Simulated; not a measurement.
Reactions of C3H5NO, SMILES `COC1=NC1`.

Gas-phase electronic energies from the program, PBE0-D4/def2-TZVP geometries. CCSD(T)/CBS is the MP2 limit (def2-TZVPP, def2-QZVPP) plus CCSD(T) − MP2 in def2-TZVPP, frozen cores. This one scheme is used for every species. DFT in def2-TZVPP. def2 core potentials past Kr. For Br, In outer-core shells are correlated without core-valence functions, which leaves a few kJ/mol of doubt a bond. Scalar relativity is left out up to krypton. Each species was taken in one conformer, which may not be the lowest.

| reaction | CCSD(T)/CBS(def2) (kJ/mol) |
| --- | --- |
| `COC1=NC1` → `CCOC#N` | ? |
| `COC1=NC1` → `CC(N)=C=O` | -112 |
| `COC1=NC1` + `[NH2][Al]([F])[Br]` → `C[NH][Al]([F])[Br]` + `OC1=NC1` | 5 |
| `COC1=NC1` + `[CH3][In]([OH])[Cl]` → `C[O][In]([CH3])[Cl]` + `OC1=NC1` | 15 |
| `COC1=NC1` → `COCC#N` | -129 |
| `COC1=NC1` → `C1=NCCO1` | ? |

Q: Fill in the missing values. (An estimate is asked.)

A: The calculation gave: `COC1=NC1` → `CCOC#N`: -126.8 kJ/mol; `COC1=NC1` → `C1=NCCO1`: -171.9 kJ/mol.

Largest T1 diagnostic: 0.015, for `CC(N)=C=O`.

Wall-clock times of runs on species here (6 to 11 atoms): PBE0-D4/def2-TZVPP single point (10 runs), 1 to 5.5 s each; PBE0-D4/def2-TZVP vibrational analysis (9 runs), 39 s to 5.5 min each. They ran on 2 to 4 threads of various AMD EPYC and Arm Neoverse processors (where recorded). Some hosts were shared with other jobs. The program was a development build.
